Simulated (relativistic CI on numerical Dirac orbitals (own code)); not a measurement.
## Mt LII: computed level list

Computed by Dirac-Coulomb-Breit CI, orbitals from a KLI potential per configuration, a model potential for QED, unscaled Slater integrals (own radial code, finite nucleus).

Configuration list (outside the closed core [Ar] 3d10): 4s2 4p6 4d10 4f12, 4s2 4p6 4d9 4f13, 4s2 4p6 4d10 4f11 5s, 4s2 4p6 4d8 4f14, 4s2 4p6 4d10 4f10 5s2, 4s2 4p5 4d10 4f13, 4s2 4p6 4d10 4f11 5p, 4s2 4p6 4d10 4f10 5s 5p, 4s2 4p6 4d9 4f12 5s, 4s2 4p4 4d10 4f14, 4s2 4p6 4d8 4f13 5s, 4s 4p6 4d10 4f13, 4s2 4p6 4d10 4f11 5f, 4s2 4p5 4d10 4f11 5s2, 4p6 4d10 4f14, 4s 4p6 4d9 4f14. Levels of other configurations are missing.

The lowest level is 4s2 4p6 4d10 4f12 3H_6, with 92 % of that term; Hund's rules for 4s2 4p6 4d10 4f12 give 3H with J = 6, in agreement.

```csv
No.,Configuration,Term,J,E (Ry),%,Landé g,jj configuration (%)
1,4s2 4p6 4d10 4f12,3H,6,0.0000,92,1.145,4f7/2^6 (99)
2,4s2 4p6 4d10 4f12,3F,4,0.1447,60,1.134,4f7/2^6 (100)
3,4s2 4p6 4d10 4f12,1D,2,0.7267,53,1.076,4f7/2^6 (99)
4,4s2 4p6 4d10 4f12,3P,0,1.6720,56,,4f7/2^6 (98)
5,4s2 4p6 4d10 4f12,3H,5,2.3392,100,1.024,4f5/2^5 4f7/2^7 (100)
6,4s2 4p6 4d10 4f12,1G,4,2.5296,38,1.032,4f5/2^5 4f7/2^7 (100)
7,4s2 4p6 4d10 4f12,3F,3,2.5828,100,1.074,4f5/2^5 4f7/2^7 (100)
8,4s2 4p6 4d10 4f12,3P,2,3.0967,57,1.148,4f5/2^5 4f7/2^7 (97)
9,4s2 4p6 4d10 4f12,1I,6,3.2122,92,1.003,4f5/2^5 4f7/2^7 (99)
10,4s2 4p6 4d10 4f12,3P,1,3.4462,100,1.492,4f5/2^5 4f7/2^7 (100)
11,4s2 4p6 4d10 4f12,3H,4,4.8461,71,0.857,4f5/2^4 4f7/2^8 (100)
12,4s2 4p6 4d10 4f12,1D,2,5.3412,43,0.915,4f5/2^4 4f7/2^8 (98)
13,4s2 4p6 4d10 4f12,1S,0,6.5433,56,,4f5/2^4 4f7/2^8 (98)
14,4f11(4I°) 5s,5I°,8,30.4233,76,1.210,4f7/2^5 5s (97)
15,4f11(4I°) 5s,3I°,7,30.6385,56,1.103,4f7/2^5 5s (98)
16,4f11(2G°) 5s,3G°,5,30.8882,46,1.231,4f7/2^5 5s (99)
17,4f11(4F°) 5s,3F°,4,31.0102,25,1.046,4f7/2^5 5s (99)
18,4f11(2H°) 5s,3H°,6,31.0675,49,1.210,4f7/2^5 5s (98)
19,4f11(4G°) 5s,3G°,5,31.2092,28,1.059,4f7/2^5 5s (97)
20,4f11(2P°) 5s,3P°,2,31.2142,40,1.391,4f7/2^5 5s (99)
21,4f11(2D°) 5s,3D°,1,31.2710,41,0.920,4f7/2^5 5s (99)
22,4f11(2D°) 5s,3D°,3,31.7392,61,1.296,4f7/2^5 5s (97)
23,4f11(2D°) 5s,3D°,2,31.8176,35,1.011,4f7/2^5 5s (97)
24,4f11(2F°) 5s,3F°,4,32.0238,50,1.259,4f7/2^5 5s (95)
25,4f11(2F°) 5s,1F°,3,32.1253,27,1.035,4f7/2^5 5s (95)
26,4f11(4I°) 5s,5I°,7,32.7800,72,1.149,4f5/2^5 4f7/2^6 5s (98)
27,4f11(4I°) 5s,5I°,6,32.8726,50,1.030,4f5/2^5 4f7/2^6 5s (99)
28,4f11(4F°) 5s,5F°,5,33.2023,38,1.144,4f5/2^5 4f7/2^6 5s (99)
29,4f11(2H°) 5s,3H°,4,33.2250,32,0.998,4f5/2^5 4f7/2^6 5s (99)
30,4f11(4G°) 5s,5G°,6,33.2929,37,1.185,4f5/2^5 4f7/2^6 5s (98)
31,4f11(4F°) 5s,5F°,4,33.3798,30,1.149,4f5/2^5 4f7/2^6 5s (99)
32,4f11(2K°) 5s,3K°,8,33.3928,55,1.117,4f5/2^5 4f7/2^6 5s (96)
33,4f11(2H°) 5s,1H°,5,33.4038,26,1.062,4f5/2^5 4f7/2^6 5s (97)
34,4f11(2G°) 5s,3G°,3,33.4042,34,1.017,4f5/2^5 4f7/2^6 5s (99)
35,4f11(4S°) 5s,5S°,2,33.4109,49,1.510,4f5/2^5 4f7/2^6 5s (99)
36,4f11(2K°) 5s,3K°,7,33.4911,30,1.002,4f5/2^5 4f7/2^6 5s (97)
37,4f11(4S°) 5s,3S°,1,33.5236,44,1.094,4f5/2^5 4f7/2^6 5s (99)
38,4f11(4G°) 5s,5G°,5,33.6060,44,1.213,4f5/2^5 4f7/2^6 5s (98)
39,4f11(2D°) 5s,3D°,3,33.6992,51,1.265,4f5/2^5 4f7/2^6 5s (98)
40,4f11(4G°) 5s,3G°,4,33.7127,35,1.096,4f5/2^5 4f7/2^6 5s (98)
41,4f11(2D°) 5s,1D°,2,33.7753,38,0.994,4f5/2^5 4f7/2^6 5s (98)
42,4f11(2P°) 5s,3P°,0,33.8040,76,,4f5/2^5 4f7/2^6 5s (100)
43,4f11(2P°) 5s,3P°,1,33.8713,46,1.297,4f5/2^5 4f7/2^6 5s (99)
44,4f11(2I°) 5s,3I°,7,33.8884,70,1.094,4f5/2^5 4f7/2^6 5s (99)
45,4f11(2I°) 5s,3I°,6,33.8983,57,1.017,4f5/2^5 4f7/2^6 5s (99)
```

Energies count from the lowest computed level; ° marks odd parity. Percentages are summed over parent terms; the parents shown are those of the largest component, closed shells are left out there. Filled j subshells are mostly left out of the jj labels.

The mean weight of the leading LS term, summed over parents, in these 45 levels is 53 %, and that of the leading jj configuration (from the same eigenvectors) 98 %, so jj coupling describes them better and the LS labels are nominal.

At this charge energies of transitions that change n are usually good to better than 1 %, and those within a shell (Δn = 0) to a few per cent.

LS names give the leading component of a level, which can be under half, so a name can repeat, a term be missing and a line seem to break the LS rules.

Cost: the run behind this needed 3.5 s of wall time on one thread (processor not recorded).
